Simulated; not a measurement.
CH$_{9}$N$_{3}$Si, SMILES `NC[SiH](N)N`. Total charge 0; spin multiplicity 1.

```xyz
14

N    -1.2172    1.2456   -1.0438
C    -0.7084    1.1650    0.3346
Si    0.4621   -0.2770    0.6443
N    -0.4955   -1.6847    0.3900
N     1.7860   -0.4064   -0.4357
H    -1.5869    0.3428   -1.3217
H    -0.4476    1.4351   -1.6760
H    -0.2070    2.1084    0.5754
H    -1.5634    1.1190    1.0212
H     1.0983   -0.1272    1.9912
H    -0.0513   -2.5890    0.3768
H    -1.4224   -1.7444    0.7801
H     2.6857   -0.0162   -0.2157
H     1.6676   -0.5710   -1.4208
```

(1) List the harmonic frequencies (cm⁻¹, unscaled) at PBE0-D4/def2-TZVP. (An estimate is asked.)

(2) Is this a minimum?

(3) Give the ideal-gas thermochemistry at 298.15 K and 1 bar (rigid rotor, harmonic oscillator; point group C1, symmetry number 1).

Answers

(1) The program gave: 81, 147, 196, 215, 235, 270, 284, 380, 424, 444, 628, 676, 734, 795, 811, 869, 892, 914, 950, 1072, 1090, 1268, 1375, 1440, 1571, 1580, 1661, 2149, 3025, 3077, 3504, 3584, 3599, 3622, 3693, 3723.

(2) Yes, all 36 modes are real.

(3) Zero-point energy 304.9 kJ/mol; H(298) − E = 329.7 kJ/mol; entropy 362.9 J/(mol·K), of which translation 165.1, rotation 111.5, vibration 86.2; G(298) − E = 221.5 kJ/mol. Modes under 100 cm⁻¹ are hindered rotations or soft bends, so the harmonic entropy is rough.

Wall times of runs on this molecule (14 atoms): PBE0-D4/def2-TZVP relaxation, 44 s; PBE0-D4/def2-TZVP vibrational analysis, 3.5 min. They ran on 4 threads of Arm Neoverse V1. The hosts were shared, and the program was a development build.
